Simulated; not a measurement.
The krypton ion Kr+, configuration [Ar] 3d10 4s2 4p5. All-electron calculation, Dirac Kohn-Sham, PBE, spin-unpolarised, spherical densities, finite nucleus; open shells fill j = l - 1/2 first; Fermi nuclear charge, rms radius 4.1884 fm. Program: a radial shooting solver on a logarithmic mesh with Libxc functionals.

Radial electron density D(r) = 4 pi r^2 rho(r):

r (bohr),D(r) (e/bohr)
0.004621,7.193
0.005294,8.909
0.006017,10.83
0.006893,13.22
0.007834,15.81
0.008976,18.94
0.01028,22.42
0.01169,25.96
0.01339,29.89
0.01534,33.83
0.01744,37.35
0.01998,40.62
0.02289,43.15
0.02601,44.60
0.0298,45.01
0.03414,44.23
0.0388,42.60
0.04446,40.36
0.05093,38.28
0.05789,37.16
0.06632,37.54
0.07599,39.84
0.08636,43.51
0.09894,48.11
0.1125,51.80
0.1288,53.53
0.1476,51.98
0.1678,47.52
0.1922,40.86
0.2202,34.41
0.2503,30.57
0.2867,29.98
0.3285,32.39
0.3734,35.49
0.4277,37.18
0.4901,35.53
0.557,30.82
0.6381,23.83
0.7311,16.76
0.8309,11.50
0.952,8.006
1.091,6.384
1.24,5.829
1.42,5.473
1.614,4.911
1.849,3.973
2.119,2.856
2.408,1.865
2.759,1.044
3.161,0.5099
3.592,0.2276
4.116,0.08242
4.715,0.02467
5.359,0.006490
6.14,0.001235

D(r) has 3 maxima, at r = 0.0291, 0.130, 0.431 bohr, and minima at 0.0603, 0.273 bohr, inside which lie 2.08, 11.02 electrons.

The run behind this took 0.1 s of wall time on one thread (processor not recorded).
